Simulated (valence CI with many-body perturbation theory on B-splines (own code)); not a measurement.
**Mt XXXVIII: what the settings do**

Computed by valence CI with perturbative core correlation (CI+MBPT): four valence electrons over a frozen Dirac-Fock core [Xe] 4f14, radial functions for each j: 6 s, 6 p, 5 d, 5 f, 1 g, with the one-electron correlation potential Σ1 (screened to all orders), the two-electron term Σ2, the three-electron term Σ3, Breit, model QED; selected single and double excitations, second order for the rest, scaled by the run's own slope (own B-spline code, finite nucleus).

No measured spectrum was set against this ion. As an estimate, large intervals hold to a few tenths of a per cent, small ones and those within an open d or f shell to about a per cent. Only levels of the ground parity were solved; by the run's estimate the other parity begins above the list, which can be wrong where configurations are misplaced.

The reference run has the lowest level (5d3/2^4) J=0 and an ionisation energy of 1312.55 eV. Its largest variational space holds 8320 state functions.

Levels are named by their leading jj configuration (3d3/2^4 stands for four electrons in 3d with j = 3/2), which in mixed levels can hold well under half, so a name can repeat and another be missing. Letters in brackets count levels of one name in rising energy.

Changed runs:
A. three-electron term on → off
B. size limit of the variational space 10000 → 6000; lowest core n in screening and Σ2 4 → 4
C. correlating orbitals by l 3 3 3 3 1 → 6 6 4 1 2
D. factor on the speed of light 1 → 1.1 (bad on purpose)

Excitation energies of the reference run in cm⁻¹, and shifts in cm⁻¹:

| Level | Reference | A | B | C | D |
| --- | --- | --- | --- | --- | --- |
| (5d3/2^3 5d5/2) J=1 | 248047 | -317 | +0.3 | -3.3 | -48622 |
| (5d3/2^3 5d5/2) J=4 | 281011 | +117 | +1.3 | -26 | -48661 |
| (5d3/2^3 5d5/2) J=2 | 287626 | +99 | -0.4 | -9.4 | -49559 |
| (5d3/2^3 5d5/2) J=3 | 295061 | +255 | -0.4 | -16 | -49317 |
| (5d3/2^2 5d5/2^2) J=2 [a] | 517846 | -228 | -0.3 | -2.4 | -96415 |
| (5d3/2^2 5d5/2^2) J=0 [a] | 519039 | +25 | 0 | +20 | -97278 |
| (5d3/2^2 5d5/2^2) J=4 [a] | 528670 | -191 | +2.0 | -20 | -97424 |
| (5d3/2^2 5d5/2^2) J=3 [a] | 531126 | +44 | +0.2 | -14 | -97526 |
| (5d3/2^2 5d5/2^2) J=5 | 543065 | +90 | +0.5 | -40 | -97165 |
| (5d3/2^2 5d5/2^2) J=6 | 553028 | -10 | +7.0 | -58 | -97219 |
| (5d3/2^2 5d5/2^2) J=1 | 553392 | +240 | +0.5 | -0.5 | -97789 |
| (5d3/2^2 5d5/2^2) J=3 [b] | 560509 | +314 | 0 | -16 | -97065 |
| Ionisation energy (eV) | 1312.55 | +0.028 | 0 | -0.0028 | -2.82 |

Timing: 5 timed runs behind this took 69 to 71 s of wall time each (median 70 s), on one thread of Intel Xeon Platinum 8259CL (Skylake/Cascade Lake). The hosts were shared with other jobs.
